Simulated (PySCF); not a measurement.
## State search for AtI

Unrestricted PBE0; PySCF, scalar-relativistic core potentials, basis sets At def2-TZVPP with ECP60, I def2-TZVPP with ECP28. Outer shells of the fragments: At 5d10 6s2 6p5; I 4d10 5s2 5p5.

Followed along the bond (rough minima from three points):

```csv
2Ms+1,unpaired,⟨S²⟩ at the start,R at minimum (Å),Te (eV)
1,none,0.00,2.76,0.00
3,"σ ↑, π ↑",2.01,none in the scan,≤ 1.26
```

Solutions found at the starting distance of 2.735 Å, counted from the lowest of them; the search is not exhaustive and high or unbound solutions are not listed, so other states can lie among these:

```
2Ms+1  unpaired   term  E (eV)  ⟨S²⟩  ⟨Lz²⟩  μ (D)
    1      none    ¹Σ⁺    0.00  0.00   0.00  -0.67
    3  σ ↑, π ↑     ³Π    1.64  2.01   1.01  -0.65
    1  σ ↑, π ↓  mixed    1.84  1.01   1.01  -0.61
    3      π ↑↑    ³Σ⁻    4.01  2.01   0.00  -0.49
    1      π ↑↓  mixed    4.22  1.01   2.02  -0.43
    3      σ ↑↑    ³Σ⁺    4.28  2.01   0.00   0.22
    1      none  mixed    4.87  0.00   2.01  -0.36
    3      π ↑↑  mixed    5.24  2.01   2.02   0.30
```

A term symbol is given only where ⟨S²⟩ and ⟨Lz²⟩ are close to those of a pure state; real π, δ and φ orbitals otherwise mix terms. A positive dipole means At(−)I(+).

These are scalar-relativistic numbers at best; spin–orbit coupling would shift them, the dissociation energy most. Counting both spins, an empty level lies below a filled one in some of these solutions, because spin and occupation are held.

Cost: the PySCF run behind this (2 atoms in its input) needed 30 s of wall time on 2 threads of Arm Neoverse V1. The host was shared, so the time is rough.
